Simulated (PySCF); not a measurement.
Molecule: `[O]([GeH2][CH3])[GeH2][NH2]`, CH9Ge2NO.

Geometry:
```csv
atom,x (Å),y (Å),z (Å)
C1,-1.833,-0.712,-0.234
Ge2,-1.170,0.604,1.036
O3,0.204,1.504,0.331
Ge4,1.536,0.848,-0.628
N5,1.758,-0.902,-0.130
H6,-2.108,-0.223,-1.181
H7,-2.717,-1.229,0.165
H8,-1.037,-1.446,-0.425
H9,-2.221,1.688,1.348
H10,-0.701,-0.066,2.346
H11,2.742,1.755,-0.319
H12,1.176,0.825,-2.126
H13,2.330,-1.081,0.690
H14,2.002,-1.554,-0.869
```

Geometry PBE0-D3(BJ)/def2-SVP throughout; GIAO in PySCF 2.14.0 with density-fitted response routines, gas phase, one conformer, non-relativistic; equivalent atoms averaged; basis pcSseg-1.

**Question.** How do the absolute shieldings σ depend on the functional? (ppm; last column core-seconds on shared hosts with different chips, so compare them loosely)

**Answer.** 
```
functional                    kind     C1     Ge2     Ge4     O3     N5  H11/H12  H9/H10  H6/H7/H8  H13/H14  core-s
        HF            Hartree–Fock  192.8  1522.8  1532.4  347.3  255.3    27.04   27.05     31.07    31.23      10
       LDA                     LDA  178.0  1219.3  1222.6  275.9  230.7    24.80   25.02     29.95    29.99      21
       PBE                     GGA  177.3  1267.1  1274.4  277.1  230.1    25.53   25.74     30.37    30.52      25
      BLYP                     GGA  171.8  1251.5  1262.2  269.8  225.7    25.75   25.97     30.51    30.70      26
      BP86                     GGA  176.5  1258.9  1267.2  276.1  228.8    25.56   25.77     30.41    30.56      26
      OPBE                     GGA  183.1  1297.5  1307.9  286.7  235.1    25.79   25.98     30.45    30.64      25
       KT2                     GGA  180.4  1327.8  1335.0  276.6  231.2    25.56   25.76     30.36    30.43      26
       KT3                     GGA  179.7  1336.3  1348.2  279.1  231.8    26.00   26.19     30.54    30.70      26
     B97-D                     GGA  175.4  1273.9  1287.8  275.8  228.6    25.83   26.04     30.55    30.72      26
     B3LYP           global hybrid  177.1  1306.5  1315.5  290.6  233.4    26.02   26.17     30.60    30.79      19
      PBE0           global hybrid  183.2  1335.8  1341.7  301.1  238.9    25.92   26.05     30.51    30.68      18
  mPW1PW91           global hybrid  182.1  1329.7  1336.7  300.1  237.8    25.99   26.13     30.55    30.73      19
      WP04           global hybrid  169.1  1308.8  1330.6  281.3  223.9    26.83   26.99     30.81    30.96      27
     B97-2           global hybrid  181.8  1332.2  1341.8  297.4  237.1    26.08   26.22     30.60    30.79      28
 BHandHLYP           global hybrid  183.6  1389.6  1397.8  315.5  242.9    26.40   26.49     30.73    30.91      30
 CAM-B3LYP  range-separated hybrid  181.4  1323.3  1329.2  305.8  240.0    26.04   26.16     30.58    30.76      37
   wB97X-D  range-separated hybrid  183.6  1336.3  1341.9  306.1  240.4    26.13   26.24     30.65    30.82      33
   LC-wPBE  range-separated hybrid  188.5  1337.7  1339.7  323.8  247.5    26.17   26.27     30.62    30.83      43
```

**Question.** Which nucleus moves most, in ppm?

**Answer.** Ge4 (germanium bonded to N, O, 2 H): from 1222.6 ppm with LDA to 1532.4 ppm with HF. The smallest spread is 1.11 ppm, at H6/H7/H8. Proton shifts span only some 12 ppm, so a few tenths of a ppm matter as much there as several ppm in carbon.

Relativistic effects, spin–orbit coupling among them, are left out; they matter for Ge and for the light atoms bonded to it.
